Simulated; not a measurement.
Input and output for `NC(=S)[SiH2][SiH3]`.

```yaml
crystal:
  periodic: [false, false, false]
  atoms:
    - {symbol: N, position_ang: [-2.041415, 1.230971, -0.191997]}
    - {symbol: C, position_ang: [-0.736954, 1.026668, -0.374277]}
    - {symbol: S, position_ang: [0.383990, 2.230374, -0.443810]}
    - {symbol: Si, position_ang: [-0.057993, -0.730082, -0.576520]}
    - {symbol: Si, position_ang: [1.821054, -0.913015, 0.797306]}
    - {symbol: H, position_ang: [-2.388513, 2.173478, -0.086113]}
    - {symbol: H, position_ang: [-2.694918, 0.467386, -0.154440]}
    - {symbol: H, position_ang: [-1.120094, -1.724956, -0.222004]}
    - {symbol: H, position_ang: [0.264663, -0.915566, -2.014838]}
    - {symbol: H, position_ang: [2.146086, -2.353882, 0.995343]}
    - {symbol: H, position_ang: [1.510988, -0.310022, 2.119516]}
    - {symbol: H, position_ang: [2.990006, -0.236356, 0.186035]}
basis:
  gaussian: {orbitals: "6-31++G**"}
hamiltonian: {xc: {name: wB97M-V}}
output: {forces: true}
```

```sh
$ dft run in.yaml --threads 4 --pin off --events-out ev --progress --plain --max-ram 10444MiB
```

Shortened log:

```
Functional definition: wB97M-V
1314 factors; integrals over basis functions are off by at most 1.6e-3 eV
398 factors; integrals over basis functions are off by at most 2.0e-5 eV
mean field evaluation 1: about -29223.8916 eV, gradient 3.9e1 eV
mean field evaluation 2: about -29224.3732 eV, gradient 3.8e1 eV
mean field evaluation 4: about -29227.2359 eV, gradient 1.8e0 eV
mean field evaluation 8: about -29227.3750 eV, gradient 1.0e-1 eV
mean field evaluation 16: about -29227.3751 eV, gradient 8.5e-5 eV
mean field -29227.37510512 eV, -1074.0862240869 hartree, gradient 3.6e-5 eV, S^2 0.000000; 0 other end points of the search recorded, 0 dependent functions left out
reference -29227.37522429 eV, -1074.0862284661 hartree; 32, 32 occupied and 117, 117 virtual orbitals, 1314 factors
Total energy: -29227.37522429 eV, -1074.0862284661 hartree
Atom 0 at    -2.041415     1.230971    -0.191997 Å, force    -0.306466     0.034904     0.041607 eV/Å
Atom 1 at    -0.736954     1.026668    -0.374277 Å, force     0.214073    -0.210725    -0.031819 eV/Å
Atom 2 at     0.383990     2.230374    -0.443810 Å, force     0.231815     0.394222    -0.016242 eV/Å
Atom 3 at    -0.057993    -0.730082    -0.576520 Å, force     0.070065    -0.332686    -0.072139 eV/Å
Atom 4 at     1.821054    -0.913015     0.797306 Å, force     0.059795    -0.030582     0.041215 eV/Å
Atom 5 at    -2.388513     2.173478    -0.086113 Å, force    -0.067538     0.124945     0.012901 eV/Å
Atom 6 at    -2.694918     0.467386    -0.154440 Å, force    -0.129197    -0.092049     0.013043 eV/Å
Atom 7 at    -1.120094    -1.724956    -0.222004 Å, force     0.033737     0.081669    -0.006427 eV/Å
Atom 8 at     0.264663    -0.915566    -2.014838 Å, force    -0.018182     0.017968     0.075702 eV/Å
Atom 9 at     2.146086    -2.353882     0.995343 Å, force    -0.024695     0.070004    -0.014651 eV/Å
Atom 10 at     1.510988    -0.310022     2.119516 Å, force     0.008100    -0.025606    -0.071065 eV/Å
Atom 11 at     2.990006    -0.236356     0.186035 Å, force    -0.071507    -0.032063     0.027874 eV/Å
Dipole moment:    -0.698542    -0.387954     0.084982 e Å
```

Run time 11 s (4 threads of an Arm Neoverse V1 on a shared host); peak host memory 0.56 GiB.
